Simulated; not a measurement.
Coupled-cluster diagnostics for NbCp2Me(CH2) (C12H15Nb).

Geometry of the singlet (PBE-D4/def2-SVP):

| atom | x (Å) | y (Å) | z (Å) |
| --- | --- | --- | --- |
| Nb1 | -0.0817 | -0.1068 | 0.0963 |
| C2 | 1.5455 | 1.0970 | 1.4000 |
| C3 | 2.1614 | 0.8588 | 0.1270 |
| C4 | 2.3391 | -0.5422 | -0.0174 |
| C5 | 1.8312 | -1.1781 | 1.1571 |
| C6 | 1.3597 | -0.1620 | 2.0469 |
| H7 | 1.2976 | 2.0780 | 1.8215 |
| H8 | 2.4294 | 1.6217 | -0.6140 |
| H9 | 2.7773 | -1.0480 | -0.8839 |
| H10 | 1.8092 | -2.2579 | 1.3399 |
| H11 | 0.9342 | -0.3170 | 3.0437 |
| C12 | -2.3114 | 0.2663 | -0.8077 |
| C13 | -1.4001 | 0.8005 | -1.7728 |
| C14 | -0.7102 | 1.8863 | -1.1735 |
| C15 | -1.1938 | 2.0310 | 0.1690 |
| C16 | -2.2015 | 1.0437 | 0.3872 |
| H17 | -2.9760 | -0.5905 | -0.9626 |
| H18 | -1.2519 | 0.4290 | -2.7918 |
| H19 | 0.0724 | 2.4928 | -1.6452 |
| H20 | -0.8780 | 2.7931 | 0.8906 |
| H21 | -2.7808 | 0.9099 | 1.3063 |
| C22 | 0.2314 | -1.5333 | -1.6478 |
| H23 | -0.7472 | -1.8837 | -2.0312 |
| H24 | 0.7827 | -2.4331 | -1.3107 |
| H25 | 0.7926 | -1.0788 | -2.4941 |
| C26 | -1.0666 | -1.4549 | 1.2095 |
| H27 | -2.1667 | -1.5894 | 1.2075 |
| H28 | -0.5978 | -2.1325 | 1.9505 |

In the def2 sets Nb takes a core potential; there is no spin–orbit coupling. Correlated methods freeze 12 core orbitals; core or outer-core shells of Nb are correlated, in sets that lack core-valence functions.

Problem. Estimate the CCSD(T) correlation energy, the shares of MP2 and (T), T1 and the reference's ⟨S²⟩ for: charge 0, singlet, own geometry in def2-SVP; and the rough time on 2 threads of AMD EPYC 7R13 on a shared host and a share (18 GiB) of an NVIDIA H100 80GB HBM3.

Solution. 
```csv
state,basis,correlation (eV),MP2 share (%),(T) share (%),T1,⟨S²⟩ (pure),wall time,remarks
"charge 0, singlet, own geometry",def2-SVP,-59.597,94.3,5.0,0.013,0.00 (0.00),16 s,restricted SCF unstable
```
Customary marks for T1 are 0.02 (closed shells), 0.045 (open shells) and about 0.05 (3d metals). T1 stays under 0.02 throughout.
